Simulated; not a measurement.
Results of a calculation; reference values are marked as such.
Problem. Isoelectronic series with 14 electrons, all held in the configuration [Ne] 3s2 3p2, which need not be the ground one along the series. Level of theory: non-relativistic Kohn-Sham, LDA (Slater exchange, Perdew-Wang correlation), spin-unpolarised, spherical densities, point nucleus (a radial shooting solver on a logarithmic mesh with Libxc functionals). Total energies (hartree) and screening constants sigma, defined by e = -(Z - sigma)^2 / (2 n^2) hartree:

ion    E (hartree)      3p      3s     2p     2s
Si      -288.19374  12.339  11.323  8.697  7.628
Ti8+    -824.37453  11.133  10.414  8.576  7.674
Zn16+  -1645.47130  10.897  10.185  8.501  7.639
Pd32+  -4141.22066  10.728  10.016  8.436  7.600
Xe40+  -5815.79116  10.688   9.976  8.419  7.589
Sm48+   -7774.8118  10.660   9.947  8.407  7.581
Yb56+  -10018.2793  10.639   9.926  8.398  7.574
Pt64+  -12546.1920  10.623   9.910  8.391  7.570
Rn72+  -15358.5492  10.610   9.897  8.385  7.566
Pu80+  -18455.3505  10.600   9.886  8.381  7.562

Estimate the row of Sr24+.

Solution. E (hartree) -2751.10767; 3p 10.789; 3s 10.078; 2p 8.461; 2s 7.615.

Time and hardware: 11 timed runs behind this took 0.08 s of wall time each, on one thread (processor not recorded).
